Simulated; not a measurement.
Program: an electronic-structure code.

input.yaml

```yaml
crystal:
  lattice:
    - [6.46, 0.0, 0.0]
    - [-4.845, 8.391786, 0.0]
    - [0.0, 0.0, 5.14539]
  atoms:
    - { symbol: Zr, position: [-0.00979114, -0.03091697, 0.01198931] }
    - { symbol: Zr, position: [0.1731989, 0.2576735, 0.53444902] }
    - { symbol: Zr, position: [-0.00022214, 0.33874389, 0.02572887] }
    - { symbol: Zr, position: [0.16101477, 0.56517407, 0.50052324] }
    - { symbol: Zr, position: [0.02916294, 0.67457548, 0.05258426] }
    - { symbol: Zr, position: [0.22319649, 0.95015187, 0.50874999] }
    - { symbol: Zr, position: [0.52113317, -0.00732093, 0.02949005] }
    - { symbol: Zr, position: [0.67842283, 0.25271129, 0.51093431] }
    - { symbol: Zr, position: [0.52703212, 0.31709746, -0.05998925] }
    - { symbol: Zr, position: [0.66301075, 0.59481065, 0.53113136] }
    - { symbol: Zr, position: [0.46040266, 0.63128184, -0.06465393] }
    - { symbol: Zr, position: [0.65768114, 0.90107042, 0.51798709] }
    - { symbol: H, position: [0.86051705, 0.80987478, 0.30688455] }
basis:
  ecutwfc: 420.0
kpoints:
  mp_grid: { grid: [3, 2, 3] }
hamiltonian:
  xc: pbe
scf:
  occupations: { method: fermi_dirac, width: 0.1 }
  lower_state_search: "off"
  max_iter: 98
md:
  timestep: 0.5
  n_steps: 25
  ensemble: nvt_langevin
  temperature: 1680.0
  initial_velocities: maxwell_boltzmann
  seed: 316217
  friction: 0.01
  pressure: 1.0
```

Command:

```bash
$ dft run input.yaml --threads 2 --pin off --max-ram 5120MiB --backend cpu --events-out ev --progress --plain --runs-dir out
```

Question: What happens when this is run?

Answer: The input was rejected before any iteration.

```
Error: invalid value for `md.pressure`: only applies to ensemble: npt_langevin — drop it or switch ensemble
```

The PBE dynamics run behind this (13 atoms in its input) lasted 0.02 s of wall time on 2 threads of Intel Xeon Platinum 8375C (Ice Lake). The host was shared, and the program was a development build.
